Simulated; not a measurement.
Reactions of C₂H₆BFSi (`C=C[SiH2]BF`).

Isolated molecules relaxed with PBE0-D4/def2-TZVP; ΔE leaves out vibrations. CCSD(T)/CBS is the MP2 limit (def2-TZVPP, def2-QZVPP) plus CCSD(T) − MP2 in def2-TZVPP, frozen cores. This one scheme is used for every species. Functionals use def2-TZVPP. For As, Ge outer-core shells are correlated without core-valence functions, which leaves a few kJ/mol of doubt a bond. Scalar relativity is left out up to krypton. One conformer a species, not always the lowest.

```csv
reaction,CCSD/CBS(def2) (kJ/mol),B2PLYP (kJ/mol),PBE0-D4 (kJ/mol),PBE-D4 (kJ/mol),CCSD(T)/CBS(def2) (kJ/mol)
`C=C[SiH2]BF` + H₂ → `C=C[SiH3]` + `BF`,-53,-55,-42,-34,-48
`C=C[SiH2]BF` → `B[C@@H]1C[Si@@H]1F`,-27,-24,-38,-32,-28
`C=C[SiH2]BF` + SiH₄ → `FB[SiH2][SiH3]` + `C=C`,-9,-8,-19,-22,-9
`C=C[SiH2]BF` + NH₃ → `C=C[SiH2]BN` + H–F,-11,-8,-16,-16,-14
`C=C[SiH2]BF` + CH₃NH₂ → `CNBF` + `C=C[SiH3]`,-174,-180,-171,-167,-173
`C=C[SiH2]BF` → `B[Si@@H]1C[C@H]1F`,258,251,223,212,252
`C=C[SiH2]BF` + `C=N[SiH](F)F` → `C=C[SiH2][SiH](F)F` + `C=NBF`,-47,-56,-66,-74,-49
`C=C[SiH2]BF` + `[F][GeH2][S][GeH3]` → `C=C[SiH2][S][GeH3]` + `F[BH][GeH2][F]`,-19,-15,-18,-17,-20
`C=C[SiH2]BF` + `CC(O)Cl` → `CC(Cl)OBF` + `C=C[SiH3]`,-174,-177,-163,-156,-173
`C=C[SiH2]BF` + `[AsH3]` → `FB[AsH2]` + `C=C[SiH3]`,-43,-44,-39,-37,-43
```

Largest T1 diagnostic: 0.017, for `B[Si@@H]1C[C@H]1F`.

Wall-clock times of runs on species here: PBE0-D4/def2-TZVP vibrational analysis (20 runs), 0.15 s to 3.8 min each. They ran on 2 to 4 threads of various AMD EPYC, Arm Neoverse and Intel Xeon processors (where recorded), plus one NVIDIA H100 GPU for one of the runs. Some shared hosts and GPUs; development build.
